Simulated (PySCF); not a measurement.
Telling isomers of C8H7F apart by NMR

- σ from GIAO-PBE0/pcSseg-1
- GFN2-xTB geometry
- code: PySCF 2.14.0 with density-fitted response routines
- non-relativistic Hamiltonian, rapidly exchanging positions averaged, a single conformation, no solvent

Scale: 1H (σref 31.72) and 13C (σref 186.93) against TMS (reference shieldings calculated alike). Splittings of carbon signals by F and P are missing where no couplings were computed. Where no couplings were computed, multiplicities follow the n + 1 count of equivalent neighbours, and m marks all less simple cases (inequivalent or close neighbours, rings, F or P nearby). Shifts are as computed. Against solution values, carbons near 30 ppm lie about +3 ppm off and those near 130 ppm about +5 ppm. Of 1211 compounds with measured shifts, 218 miss one by over three times the rms of a fit or turn the order of signals round; such compounds aren't used in these exercises.

(1) Tabulate the signals of `C#C/C(F)=C/C=C\C=C`, `F[C@@]12C=C[C@H]3C=C[C@@H]1[C@H]32`, `C=C(F)C#CC#CCC`, `C=C1C=C/C1=C/C=C/F`, `C=Cc1cccc(F)c1` and their relative energies.

(2) What is the quickest way to tell F[C@@]12C=C[C@H]3C=C[C@@H]1[C@H]32 from C=Cc1cccc(F)c1?

(3) What is the quickest way to tell C#C/C(F)=C/C=C\C=C from C=C1C=C/C1=C/C=C/F?

(4) What is the quickest way to tell C=C(F)C#CC#CCC from C=C1C=C/C1=C/C=C/F?

Results:

(1) 
```tsv
SMILES	carbon types	δC	δH	E rel. (kcal/mol)
C#C/C(F)=C/C=C\C=C	2×C 5×CH 1×CH2	151.1, 139.4, 139.3, 128.7, 128.2, 123.0, 94.1, 82.0	7.06 (m, 1H), 6.74 (m, 1H), 6.62 (m, 1H), 6.28 (m, 1H), 5.68 (m, 1H), 5.64 (m, 1H), 3.16 (s, 1H)	71.4
F[C@@]12C=C[C@H]3C=C[C@@H]1[C@H]32	1×C 7×CH	137.8, 135.5, 130.0, 122.7, 107.6, 57.4, 56.3, 50.6	5.92 (m, 1H), 5.84 (m, 1H), 5.47 (m, 1H), 5.42 (m, 1H), 3.31 (m, 1H), 3.29 (m, 1H), 3.16 (m, 1H)	39.3
C=C(F)C#CC#CCC	5×C 2×CH2 1×CH3	157.5, 110.8, 97.8, 87.9, 71.7, 70.5, 16.5, 16.0	5.45 (m, 1H), 5.28 (m, 1H), 2.55 (q, 2H), 1.29 (t, 3H)	80.3
C=C1C=C/C1=C/C=C/F	2×C 5×CH 1×CH2	163.6, 155.9, 155.5, 153.9, 149.4, 117.4, 114.0, 103.8	7.14 (m, 1H), 7.14 (m, 1H), 7.14 (m, 1H), 6.65 (m, 1H), 5.73 (m, 1H), 5.18 (m, 1H), 5.13 (m, 1H)	64.0
C=Cc1cccc(F)c1	2×C 5×CH 1×CH2	173.6, 144.3, 143.9, 135.9, 131.1, 121.1, 120.3, 114.7	7.76 (m, 1H), 7.58 (m, 1H), 7.21 (m, 1H), 7.10 (d, 1H), 6.84 (m, 1H), 6.31 (m, 1H), 5.71 (m, 1H)	0.0
```

Energies are electronic energies at PBE0/pcSseg-1 on these geometries, without zero-point or thermal terms, each for the one conformer computed, which needn't be the lowest.

(2) Both give the same number of carbon signals, but DEPT or the intensities differ. The first has a three-membered-ring carbon (CH) at 50.6 ppm, the second an aromatic carbon bearing fluorine (C) at 173.6 ppm. Their most deshielded carbons lie at 137.8 and 173.6 ppm. In the proton spectra the most deshielded non-exchanging signals are 5.92 (m, 1H) and 7.76 (m, 1H).

(3) Both give the same number of carbon signals, with the same numbers of each carbon type, so the positions decide. The first has an alkyne carbon (C) at 82.0 ppm, the second a terminal =CH2 carbon at 103.8 ppm. Their most deshielded carbons lie at 151.1 and 163.6 ppm.

(4) Both give the same number of carbon signals, but DEPT or the intensities differ. The first has an alkyne carbon (C) at 87.9 ppm, the second an alkene CH at 163.6 ppm. Their most deshielded carbons lie at 157.5 and 163.6 ppm. In the proton spectra the most deshielded non-exchanging signals are 5.45 (m, 1H) and 7.14 (m, 1H).

Cost: 5 timed runs behind this (PBE0/pcSseg-1 NMR shielding; inputs of 16 atoms) needed 26 to 92 s of wall time each (median 30 s), on one thread of Arm Neoverse V1 or Arm Neoverse V2 (where recorded). Some hosts were shared with other jobs.
